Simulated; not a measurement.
The gradient vanishes at this geometry of S3Zn3.

```xyz
6

Zn    -1.4450     0.4919    -0.6161
S     -0.1970     0.5463    -2.4000
Zn     1.3142    -0.1280    -0.9843
S      2.1671    -0.7388     0.9241
Zn     0.1312    -0.3641     1.6003
S     -1.9705     0.1927     1.4760
```
Charge 0, spin multiplicity 1.

**Question.** Is this stationary point a minimum or a saddle point for PBE0-D3(BJ)/def2-TZVP, restricted? Give the evidence from the Hessian.

**Answer.** Minimum. Harmonic wavenumbers (cm⁻¹): 90, 90, 118, 118, 136, 168, 312, 312, 373, 396, 469, 469. The finite-difference Hessian keeps the D3 coordination weights fixed. The multiplicity was held at 1; other spin states were not compared, and one may lie lower.
